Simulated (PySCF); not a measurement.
A GIAO shielding run with PySCF (density fitting, scalar relativity only through the core potential, gas phase) on InH2(NCO) (SMILES [H][In]([H])[N]=C=O):

```
{"job": {"kind": "nmr", "xc": "PBE0", "basis": {"default": "pcSseg-1", "In": "def2-TZVP"}}, "charge": 0, "multiplicity": 1}
In     0.694396     1.219450     0.002717
H      2.387752     0.982016     0.051258
H     -0.348589     2.574372    -0.033213
N     -0.334490    -0.550316    -0.021883
C     -0.914821    -1.599072    -0.006093
O     -1.484258    -2.626450     0.007224
```

Hardware: 1 thread of an Arm Neoverse V1, shared host. The job also computes population analyses, field gradients.

**Question.** How large is the calculation?

**Answer.** 44 electrons, 111 basis functions and 549 auxiliary functions.

**Question.** How long does it take?

**Answer.** 6.5 s of wall time, with 13 SCF cycles and 5 response iterations. Times on a shared host scatter by some tens of per cent.

**Question.** And these other runs on the same molecule and hardware: GIAO shielding at KT2/pcSseg-1 (def2-TZVP on In)?

**Answer.** KT2/pcSseg-1 (def2-TZVP on In): 111 functions, 8.8 s.
